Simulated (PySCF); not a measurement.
Work out the structure from these simulated measurements.

Formula: C3H12GeSi.

- Rotational structure: rotational constants A, B, C: 2.990, 1.515, 1.159 GHz [PBE0-D3(BJ)/def2-SVP]
- Polarisability: 96.2 au [CAM-B3LYP/def2-SVPD]
- NMR, other nuclei: isotropic shieldings of nuclei other than C and H, by class: 454 (1 Si), 1597 (1 Ge) ppm [GIAO HF/pcSseg-1]
- 13C NMR: chemical shifts (computed TMS as zero) by class: 10.1 (1 C), 0.9 (1 C), -18.6 (1 C) ppm [GIAO HF/pcSseg-1]
- Valence photoelectron: vertical ionisation energy: 10.15 eV [ΔSCF CAM-B3LYP/def2-SVPD]
- UV, first state: lowest singlet excitation: 7.62 eV (163 nm, f = 0.012) [TDDFT CAM-B3LYP/def2-SVPD]
- XPS: Si2p3/2 106.5, C1s 289.8, C1s 290.1, C1s 290.6, Si1s 1846.3 eV [ΔSCF SCAN, pcX-2 on the ionised atom, pcseg-1 elsewhere, spin-free X2C, 2p3/2 from a spin–orbit splitting computed afterwards within the 2p shell]
- Triplet: lowest triplet excitation (Tamm–Dancoff): 7.38 eV [TDA CAM-B3LYP/def2-SVPD]

Electronic properties: PySCF, gas phase, density fitting. Levels stand in brackets. Geometry: PBE0-D3(BJ)/def2-SVP, one conformer, isolated molecule. The calculation (core ionisation apart) is non-relativistic and has no spin–orbit coupling, an omission that weighs most on germanium. NMR classes are plain means over equivalent atoms (diastereotopic ones count apart unless rotation or inversion swaps them), as if these changed places fast.

Question: Give a SMILES that accounts for the data.

Answer: Numbering: `[CH3:1][CH2:2][GeH2:3][CH2:4][SiH3:5]`. 3 carbons fall into 3 classes; from least to most shielded: methyl carbon [C1] (10.1 ppm), sp3 carbon bound to germanium [C2] (0.9 ppm), sp3 carbon bound to silicon [C4] (-18.6 ppm). The other shieldings belong to: 454 ppm, SiH3 silicon [Si5]; 1597 ppm, germanium bonded to 2 C and 2 H [Ge3]. The core levels belong to: Si2p3/2 106.5 eV, SiH3 silicon [Si5]; C1s 289.8 eV, sp3 carbon bound to silicon [C4]; C1s 290.1 eV, sp3 carbon bound to germanium [C2]; C1s 290.6 eV, methyl carbon [C1]; Si1s 1846.3 eV, SiH3 silicon [Si5]. No core level of Ge was computed. The first electron is taken from the HOMO, whose largest Löwdin shares are 0.32 on the sp3 carbon bound to germanium, 0.20 on the germanium bonded to 2 C and 2 H, 0.11 on the sp3 carbon bound to silicon and 0.10 on the methyl carbon. The optimised geometry has point group C1 and is an asymmetric top. Structure: `C[CH2][GeH2][CH2][SiH3]`. Computed isomers that give other values at the same levels: `C[CH2][Ge@H]([CH3])[SiH3]` (13C chemical shifts (computed TMS as zero) by class: 10.8 (1 C), 3.1 (1 C), -8.9 (1 C) ppm); `CC[CH2][GeH2][SiH3]` (13C chemical shifts (computed TMS as zero) by class: 20.7 (1 C), 20.0 (1 C), 9.2 (1 C) ppm); `CCC[SiH2][GeH3]` (core binding energies: Si2p3/2 106.2, C1s 290.1, C1s 290.6, C1s 290.7, Si1s 1846.0 eV). The assignments are read from this structure; whether some other isomer fits the data as well wasn't checked. NMR values of atoms bound to Ge lack the spin–orbit term that these neighbours bring.

The values belong to the conformer `[CH3:1][CH2:2][GeH2:3][CH2:4][SiH3:5]`: C1–C2–Ge3–C4 -56°, C2–Ge3–C4–Si5 -58°.

Cost: 7 timed runs behind this (inputs of 17 atoms) took 9.2 s to 4.5 min of wall time each (median 46 s), on one thread (processor not recorded). For example: HF/pcSseg-1 NMR shielding (3 runs), 9.2 to 14 s each; PBE0-D3(BJ)/def2-SVP geometry optimisation, 46 s; TDDFT CAM-B3LYP/def2-SVPD, 4.5 min. This isn't a like-for-like benchmark.
